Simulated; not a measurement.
The first iterations of a band of CH4O2Si (8 atoms, charge 0, multiplicity 1).

Computed with an electronic-structure code, RKS B3LYP/def2-SVP.

| Quantity | Value |
| --- | --- |
| movable images | 7 |
| climbing image | from the first iteration |
| spring | 5.0 eV/Å² |
| optimiser | fire |
| start path | through a guess of the saddle point |
| force threshold | 0.05 eV/Å |
| iteration limit | 60 |
| end points | relaxed |

First end point:

```xyz
8
Properties=species:S:1:pos:R:3
O -1.414 1.232 -0.536
Si 0.014 0.715 0.108
C 0.511 -1.016 0.366
O 1.047 -0.237 -0.800
H -1.897 0.629 -1.116
H 0.560 1.862 0.852
H -0.117 -1.865 0.054
H 1.296 -1.321 1.073
```

Last end point:

```xyz
8
Properties=species:S:1:pos:R:3
O -1.141 1.229 -0.743
Si -0.109 0.488 0.321
C -0.036 -1.208 0.944
O 1.125 -0.398 -0.528
H -1.652 0.663 -1.335
H 0.420 1.602 1.133
H -0.596 -1.922 0.308
H 1.989 -0.454 -0.098
```

| iteration | highest image above the first end (eV) | largest band force component (eV/Å) |
| --- | --- | --- |
| 1 | 3.800 | 7.080 |
| 2 | 3.353 | 2.812 |
| 3 | 3.197 | 1.721 |
| 4 | 3.051 | 0.954 |
| 5 | 3.019 | 0.770 |
| 6 | 2.997 | 0.597 |
| 7 | 2.979 | 0.489 |
| 8 | 2.953 | 0.390 |
| 9 | 2.929 | 0.311 |
| 10 | 2.917 | 0.231 |
| 11 | 2.916 | 0.318 |
| 12 | 2.915 | 0.304 |
| 13 | 2.914 | 0.277 |

Q: Does the band converge within its limit, and where does its top end?

A: It converged. It ended after 41 iterations with the highest image 2.896 eV above the first end. Another band between the same ends (7 images) ends at a top of the same energy, where a vibrational analysis finds 1 clearly imaginary mode. The orbitals stay closed-shell, which can raise the energy where a bond breaks towards radicals; this wasn't checked here.

Run time: 11 min on 1 thread of Arm Neoverse V1 (shared host), peak memory 0.15 GiB.
